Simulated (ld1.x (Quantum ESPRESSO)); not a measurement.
The numbers below are computed, except where a source is named.
# Pseudopotentials across the periodic table

Generated with ld1.x 7.5 (TM, RRKJ, ultrasoft, PAW), atompaw 4.2 or ONCVPSP 4.0.1. The cutoff is in Ry: for ld1.x and atompaw files where the sum of valence levels is converged to 10 mRy in a Bessel basis, for ONCV files where the hardest occupied wave has 1 mHa per electron of residual kinetic energy. The error is the largest all-electron minus pseudo excitation energy over each file’s own test configurations (ionisations up to +4, promotions, holes and added fractions of an electron), all of which were solved. The labels leave out finer settings (local radius, basis sizes, second energies), which also bear on the numbers. Spin-polarised tests are not counted. The rows are a selection from randomly drawn settings: files with unsolved tests, undetermined cutoffs or missed reference levels are left out.

A true bound ghost makes a file unfit for plane-wave use even where its test errors are small: the radial tests pick states by their node count and pass the ghost by.

| element | potential | cutoff (Ry) | largest error (meV) | bound ghosts |
| --- | --- | --- | --- | --- |
| F | PAW, PW91, scalar-relativistic, rc 0.75/1.15/0.90 (spd), local smoothed, core correction yes, reference 2s2 2p5 | 60 | -12 | none |
| Cl | ultrasoft, PBE, non-relativistic, rc 1.40/1.00/1.40 (spd), local smoothed, core correction yes, reference 3s2 3p5 | 55 | +67 | p |
| Mo | TM, PBE, scalar-relativistic, rc 1.80/1.25/2.40 (spd), local s, core correction yes, reference 4s2 4p6 4d5 5s0 5p0 | 90 | +2618 | none |
| Tl | TM, PBEsol, non-relativistic, rc 1.80/2.30 (sp), local smoothed, core correction yes, reference 6s2 6p1 | 25 | -238 | s, d |
| Po | RRKJ, LDA (PZ), scalar-relativistic, rc 1.75/2.30 (sp), local p, core correction no, reference 6s2 6p4 | 40 | +224 | none |

(1) Fill in the row for N: RRKJ, BLYP, scalar-relativistic, rc 1.00/1.35 (sp), local s, core correction yes, reference 2s2 2p2.75.

Results:

(1) cutoff 60 Ry, largest error +782 meV, bound ghosts: none.

Run times: 6 timed runs behind this took 0.75 to 2.8 s of wall time each (median 1.3 s), on one thread (processor not recorded).
